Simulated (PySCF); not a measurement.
Al(H)(F)2(OH2) (AlF2H3O), SMILES O.[F][AlH][F] (of its parts, which are bonded in the computed structure), neutral, multiplicity 1. Atoms are numbered in the order given.

```xyz
7

Al    -0.4603    -0.3613     0.0000
H     -2.0092    -0.5971     0.0000
F      0.4106    -0.6060     1.4199
F      0.4106    -0.6060    -1.4199
O     -0.0517     1.5886     0.0000
H      0.5077     1.7464     0.7808
H      0.5077     1.7464    -0.7808
```
Charge 0, spin multiplicity 1.

Geometry optimised at B3LYP-D3(BJ)/def2-SVP.

Computed with B3LYP-D3(BJ)/def2-SVP in PySCF.

Frequencies are harmonic and unscaled.

| mode | ν (cm⁻¹) | IR (km/mol) | moving atoms (share of kinetic energy) |
|---|---|---|---|
| 1 | 117 | 0.0 | F 44 %, O 29 %, H 20 % |
| 2 | 205 | 65.6 | F 49 %, O 20 %, H 19 %, Al 12 % |
| 3 | 258 | 57.2 | F 60 %, Al 28 %, H 11 % |
| 4 | 273 | 58.5 | H 97 % |
| 5 | 434 | 46.2 | O 58 %, Al 34 % |
| 6 | 572 | 90.6 | H 68 %, O 15 %, F 9 % |
| 7 | 610 | 380.2 | H 83 %, Al 8 % |
| 8 | 621 | 26.0 | H 86 %, O 9 % |
| 9 | 701 | 72.0 | H 80 %, F 17 % |
| 10 | 761 | 119.7 | F 64 %, Al 31 % |
| 11 | 904 | 206.4 | Al 51 %, F 39 %, H 9 % |
| 12 | 1602 | 94.9 | H 93 % |
| 13 | 2010 | 153.6 | H 96 % |
| 14 | 3724 | 77.2 | H 96 % |
| 15 | 3811 | 189.2 | H 93 % |
